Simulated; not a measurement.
Calculated with an electronic-structure code (gas phase, PBE0-D4/def2-TZVP geometries, no zero-point term in ΔE). CCSD(T)/CBS is the MP2 limit (def2-TZVPP, def2-QZVPP) plus CCSD(T) − MP2 in def2-TZVPP, frozen cores. This one scheme is used for every species. Functionals use def2-TZVPP. For Mg outer-core shells are correlated without core-valence functions, which leaves a few kJ/mol of doubt a bond. One conformer a species, not always the lowest.

`[F][Mg-]1[O]C=CC=[O+]1` + HCl → `[F][Mg][Cl]` + `O=C/C=C\O`  (ligand exchange at a Mg–O bond)

| level | ΔE (kJ/mol) |
| --- | --- |
| BLYP-D4 | 66.4 |
| r2SCAN-D4 | 64.4 |
| PBE-QIDH | 63.8 |
| CCSD/def2-TZVPP | 71.9 |

**Question.** What does CCSD(T)/CBS give? (Estimate.)

**Answer.** The calculation gave: +72.5 kJ/mol. The listed levels differ from it by -6.1, -8.1, -8.7, -0.6 kJ/mol.

Largest T1 diagnostic among the species: 0.018.

From PBE to PBE0 (25 % exact exchange), in def2-TZVPP and without D4, ΔE moves by +5.8 kJ/mol. Leaving LDA and LC-ωPBE aside and taking each functional with its dispersion term where it has one, the values, not all of them listed here, spread over 20.1 kJ/mol, from PBE-D4 to BHLYP-D4.

CCSD(T)/CBS has its own doubt, a few kJ/mol and more with outer-core shells, so smaller differences from it don't rank the levels.

Wall times of runs on species here (2 to 10 atoms): BLYP-D4/def2-TZVPP single point (4 runs), 0.2 to 3 s each; PBE0-D4/def2-TZVP vibrational analysis (4 runs), 1.5 s to 3.1 min each. They ran on 2 to 4 threads of Arm Neoverse V1 or Arm Neoverse V2 (where recorded). Some hosts were shared, and the program was a development build.
